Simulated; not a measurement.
The gradient vanishes at this geometry of CH4OSi2 (point group Cs).

```xyz
8

O      2.0106     0.0604    -0.1596
Si    -0.5864     1.4558     0.0027
Si    -0.9224    -0.7378     0.0943
C      0.6751     0.2582    -0.0607
H      2.1970    -0.8962    -0.1461
H     -0.7503     2.9458    -0.0280
H     -1.2170    -1.5076     1.3524
H     -1.4064    -1.5788    -1.0549
```
Charge 0, spin multiplicity 1.

Problem. A frequency calculation with PBE-D3(BJ)/def2-TZVP, restricted follows. What does it show?

Solution. First-order saddle, 186i cm⁻¹. Vibrational wavenumbers (cm⁻¹): 186i, 292, 377, 389, 422, 517 (the lowest ones). The lowest imaginary mode moves mainly H6. Stepping along it and relaxing lowers the energy by 0.67 kcal/mol: the bonds are kept (that point against this one: sorted bond angles differing by up to 20°; C–Si–Si–H torsions 89/105/113° against 102/180°), and the point group is then C1 (minimum). The finite-difference Hessian keeps the D3 coordination weights fixed. Another start of this set ends 36.5 kcal/mol lower than the final point (bonds 2 C–H, 1 C–O, 1 C–Si, 2 H–Si, 1 O–Si, 1 Si–Si; Cs).
